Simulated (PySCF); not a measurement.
(H2Al-mu-Et)2, C₄H₁₄Al₂.
Cartesian coordinates in Å at the PBE0-D3(BJ)/def2-SVP level; atoms count from 1:
```
atom  x, y, z in Å
Al1   -0.821   -1.202   -0.218
H2    -0.070   -2.588   -0.032
H3    -2.380   -1.061   -0.491
C4    -0.385   -0.073    1.576
C5    -1.090    1.045    2.358
Al6    0.094    1.156   -0.114
H7     1.557    1.695    0.180
H8    -1.141    2.098   -0.451
C9     0.314   -0.226   -1.753
C10    1.733   -0.776   -1.926
H11   -0.896   -1.015    1.873
H12    0.641   -0.231    1.953
H13   -0.600    2.025    2.227
H14   -1.092    0.840    3.440
H15   -2.132    1.166    2.025
H16   -0.401   -0.821   -2.360
H17    0.215    0.744   -2.285
H18    1.823   -1.787   -1.503
H19    2.023   -0.831   -2.987
H20    2.472   -0.143   -1.412
```

Definitions: NICS(0) = −σiso at the ring centroid; NICS(1) = −σiso and NICS(1)zz = −σzz at ±1 Å along the ring normal z. Level: GIAO B3LYP/pcSseg-1 (pcSseg-2 on Al) (PySCF, non-relativistic, gas phase) on the PBE0-D3(BJ)/def2-SVP geometry, one conformer.

Ring bond lengths (Å): Al1–C4 2.164, C4–Al6 2.144, Al6–C9 2.155, C9–Al1 2.145.

Problem. Give the NICS values of each ring in ppm.

Solution. 
| ring | type | NICS(0) | NICS(1), two faces | NICS(1)zz, two faces | rms pucker (Å) | centre to ring atoms, mean (Å) |
| --- | --- | --- | --- | --- | --- | --- |
| Al1–C4–Al6–C9 | 4-membered ring with 2 Al | -5.8 | -2.4 / -3.3 | 0.0 / -1.2 | 0.18 | 1.50 |

Problem. What do they say, and how far can they be read as aromaticity?

Solution. 
- Al1–C4–Al6–C9: mean NICS(1)zz -0.6 ppm, near zero. Al1, C4, Al6, C9 have four or more neighbours; no verdict on aromaticity is drawn.

Problem. Give the inner angles of the rings.

Solution. 
- Al1–C4–Al6–C9: Al1 104.4°, C4 72.0°, Al6 104.8°, C9 72.1°; sum 353.3° against 360° for a flat convex ring.

Problem. How do the values depend on the level or the medium?

Solution. 
```tsv
level	NICS(0), Al1–C4–Al6–C9	mean NICS(1)zz, Al1–C4–Al6–C9
B3LYP/pcSseg-1 (pcSseg-2 on Al), gas	-5.8	-0.6
PBE/pcSseg-1 (pcSseg-2 on Al), gas	-6.3	-0.8
PBE0/pcSseg-1 (pcSseg-2 on Al), gas	-6.2	-0.9
```

The geometry is the same throughout.

Wall time of the runs with 20 atoms in the input: B3LYP/pcSseg-1 Al:pcSseg-2 NMR shielding, 31 s; PBE0/pcSseg-1 Al:pcSseg-2 NMR shielding, 44 s; PBE/pcSseg-1 Al:pcSseg-2 NMR shielding, 49 s. They ran on one thread of Arm Neoverse V1. This isn't a like-for-like benchmark. The hosts were shared, so the times are rough.
